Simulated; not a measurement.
The numbers below are computed, except where a source is named.
All-electron atom: Se24+ in [He] 2s2 2p5 3s1 (not the ground configuration). Level of theory: Dirac Kohn-Sham, PBE, spin-unpolarised, spherical densities, finite nucleus; open shells are shared between the two j in proportion to 2j + 1; Fermi nuclear charge, rms radius 4.14 fm (a radial shooting solver on a logarithmic mesh with Libxc functionals).

Normalised radial functions P(r) = r R(r) (large component), r in bohr:

r	2p3/2
0.00229	0.0061
0.002562	0.0075
0.002842	0.0092
0.003179	0.0115
0.003556	0.0142
0.003946	0.0174
0.004413	0.0215
0.004936	0.0266
0.005521	0.0329
0.006127	0.0401
0.006853	0.0494
0.007665	0.0609
0.008505	0.0738
0.009513	0.0906
0.01064	0.1111
0.0119	0.1358
0.01321	0.1634
0.01477	0.1988
0.01652	0.2411
0.01833	0.2876
0.0205	0.3464
0.02293	0.4156
0.02565	0.4963
0.02846	0.5825
0.03184	0.6883
0.03561	0.8082
0.03951	0.9323
0.0442	1.0792
0.04943	1.2386
0.05529	1.4080
0.06135	1.5711
0.06862	1.7480
0.07676	1.9200
0.08517	2.0682
0.09526	2.2068
0.1066	2.3139
0.1192	2.3795
0.1322	2.3954
0.1479	2.3579
0.1654	2.2607
0.1836	2.1179
0.2053	1.9136
0.2297	1.6681
0.2569	1.3974
0.285	1.1396
0.3188	0.8725
0.3566	0.6325
0.3957	0.4443
0.4426	0.2845
0.495	0.1689
0.5537	0.0921
0.6144	0.0482
0.6872	0.0217
0.7686	0.0087
0.8529	0.0033
0.954	0.0010
1.067	0.0003
1.193	0.0001
1.324	0.0000
1.481	0.0000

2p3/2: eigenvalue -2544.3 eV, 0 radial nodes, <r> = 0.166 bohr, 90 % of the charge inside 0.269 bohr.

Time and hardware: the calculation behind this needed 0.06 s (wall time) on one thread (processor not recorded).
